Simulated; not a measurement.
A set of 12 reactions (group exchange), with CCSD(T)/CBS values in kJ/mol:

```json
{"reaction": "`O/C=C(/S)Cl` + CH₃OH → `OC/C=C(/S)Cl` + H₂O", "ΔE": "-30.5"}
{"reaction": "`B/C=C(/O)OC` + `BC(C)F` → `BC(B)(C)F` + `C=C(O)OC`", "ΔE": "26.1"}
{"reaction": "`F[SiH2][SiH2]Cl` + `C[SiH3]` → `C[SiH2][SiH2][SiH2]F` + HCl", "ΔE": "80.2"}
{"reaction": "`N#C[SiH2]CF` + `BC(=C)O` → `B[SiH2]CF` + `C=C(O)C#N`", "ΔE": "106.8"}
{"reaction": "`O[SiH](Cl)[S][GeH2][Cl]` + `CCl` → `O[SiH](Cl)CCl` + `[SH][GeH2][Cl]`", "ΔE": "72.8"}
{"reaction": "`CO[Si](Cl)(Cl)Cl` + `C1=NCO1` → `CO[SiH](Cl)Cl` + `ClC1=NCO1`", "ΔE": "145.5"}
{"reaction": "`O=[CH][Al]([OH])[SiH3]` + `COCOC` → `C[O][Al]([OH])[SiH3]` + `COCC=O`", "ΔE": "-181.6"}
{"reaction": "`Cl[SiH]1N[SiH2]1` + `C=O` → `O=C[SiH]1N[SiH2]1` + HCl", "ΔE": "115.6"}
{"reaction": "`C[CH2][Cd][F]` + CH₄ → `C[CH2][Cd][CH3]` + H–F", "ΔE": "84.6"}
{"reaction": "`C[Se]C` + `C#N` → `C[Se]C#N` + CH₄", "ΔE": "-23.4"}
{"reaction": "`[SH][Al]([SH])[Cl]` + `Oc1cccc2ccccc12` → `[OH][Al]([SH])[SH]` + `Clc1cccc2ccccc12`", "ΔE": "18.0"}
{"reaction": "`C=C(N)SBO` + `N=C[SiH3]` → `N=C([SiH3])BO` + `C=C(N)S`", "ΔE": "82.7"}
```

Calculated with an electronic-structure code (gas phase, PBE0-D4/def2-TZVP geometries, no zero-point term in ΔE). CBS: MP2 limit from def2 TZ/QZ plus the TZ coupled-cluster correction, frozen cores. This one scheme is used for every species. Double bonds are as drawn, so ΔE can hold a change between cis and trans. Functionals use def2-TZVPP. B3LYP here is the variant with VWN-RPA as its local correlation; programs differ in this. def2 core potentials past Kr. For Cd, Ge, Se outer-core shells are correlated without core-valence functions, which leaves a few kJ/mol of doubt a bond. Scalar relativity is left out up to krypton. One conformer a species, not always the lowest.

(1) Give the mean, mean absolute and largest difference (level minus CCSD(T)/CBS, kJ/mol) for: r2SCAN-D4, B3LYP-D4, ωB97X-V, ωB97M-V, PBE, r2SCAN, PBE0, MP2/def2-TZVPP, SCS-MP2/def2-TZVPP, CCSD(T)/def2-TZVPP, SCS-MP2/def2-QZVPP, HF/CBS(def2), MP2/CBS(def2), CCSD/CBS(def2). (An estimate is asked.)

The largest T1 diagnostic in the set is 0.016, for `O=[CH][Al]([OH])[SiH3]` (customary mark 0.02).

CCSD(T)/CBS is a level of theory with its own doubt, and the functionals carry their triple-zeta basis error, so these figures describe this set and don't rank the functionals.

Answers

(1) The calculation gave: 
```tsv
level	mean	mean absolute	largest
r2SCAN-D4	0.3	6.9	15.1
B3LYP-D4	1.7	6.0	13.5
ωB97X-V	1.7	5.0	13.6
ωB97M-V	1.7	3.6	10.6
PBE	-2.2	11.1	19.4
r2SCAN	0.5	7.1	16.4
PBE0	-0.9	7.2	16.0
MP2/def2-TZVPP	-1.5	4.9	-14.2
SCS-MP2/def2-TZVPP	0.4	4.1	9.1
CCSD(T)/def2-TZVPP	-1.4	2.9	-6.7
SCS-MP2/def2-QZVPP	1.2	4.0	11.5
HF/CBS(def2)	10.3	15.3	43.6
MP2/CBS(def2)	-0.1	5.7	8.6
CCSD/CBS(def2)	1.1	2.4	4.4
```

Wall times of runs on species here (2 to 19 atoms): PBE0-D4/def2-TZVPP single point (46 runs), 0.15 to 22 s each on 2 to 4 threads, plus one NVIDIA H100 GPU for 4 of the runs; CCSD(T)/def2-QZVPP single point (9 runs), 0.75 to 87 s each on 2 threads, plus one NVIDIA H100 GPU for one of the runs; MP2/def2-QZVPP single point (36 runs), 4.8 to 74 s each on 2 to 4 threads, plus one NVIDIA H100 GPU for 4 of the runs; PBE0-D4/def2-TZVP vibrational analysis (34 runs), 0.8 s to 6.5 min each on 2 to 4 threads. They ran on various AMD EPYC, Arm Neoverse and Intel Xeon processors (where recorded). Some hosts and some GPUs were shared, so the times are rough. The program was a development build.
